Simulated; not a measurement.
Values are calculated unless marked as measured or tabulated.
Species: the xenon ion Xe2+. Configuration: [Kr] 4d9.5 5s2 5p4 6s0.5 (fractional occupations, a model configuration). Level of theory: non-relativistic Kohn-Sham, PBE, spin-polarised, spherical densities, point nucleus; open shells are filled with parallel spins first (spin-orbit coupling, left out, can overturn this in heavy ions); relativity is left out, which matters for an element this heavy (a radial shooting solver on a logarithmic mesh with Libxc functionals).

Unscreened Slater integrals over Kohn-Sham orbitals (cm^-1). They are taken over the spin-up orbitals. Empty in this configuration: 5d.

| integral | value |
|---|---|
| F0(6s,6s) | 47104 |
| F0(6s,5p) | 57444 |
| G1(6s,5p) | 5110.5 |
| F0(6s,5s) | 58399 |
| G0(6s,5s) | 3150.2 |
| F0(6s,4d) | 62413 |
| G2(6s,4d) | 2132.0 |
| F0(6s,5d) | 53862 |
| G2(6s,5d) | 14265 |
| F0(5p,5p) | 96799 |
| F2(5p,5p) | 52663 |
| F0(5p,5s) | 102160 |
| G1(5p,5s) | 69877 |
| F0(5p,4d) | 120610 |
| F2(5p,4d) | 34062 |
| G1(5p,4d) | 9944.2 |
| G3(5p,4d) | 9563.5 |
| F0(5p,5d) | 79281 |
| F2(5p,5d) | 38964 |
| G1(5p,5d) | 45326 |
| G3(5p,5d) | 28233 |
| F0(5s,5s) | 108820 |
| F0(5s,4d) | 133290 |
| G2(5s,4d) | 14069 |
| F0(5s,5d) | 81803 |
| G2(5s,5d) | 29918 |
| F0(4d,4d) | 229750 |
| F2(4d,4d) | 116910 |
| F4(4d,4d) | 77915 |
| F0(4d,5d) | 89998 |
| F2(4d,5d) | 17770 |
| F4(4d,5d) | 7455.6 |
| G0(4d,5d) | 4058.5 |
| G2(4d,5d) | 4845.9 |
| G4(4d,5d) | 3961.2 |
| F0(5d,5d) | 69421 |
| F2(5d,5d) | 36822 |
| F4(5d,5d) | 24571 |

Derived for the open shells (J is the average intra-shell exchange parameter used in DFT+U). 4d: Racah B = F2/49 - 5 F4/441 = 1503 cm^-1, C = 35 F4/441 = 6184 cm^-1, C/B = 4.12, F4/F2 = 0.666, J = (F2 + F4)/14 = 13920 cm^-1. 5p: J = F2/5 = 10530 cm^-1.

Cost: the run behind this took 0.29 s of wall time on one thread (processor not recorded).
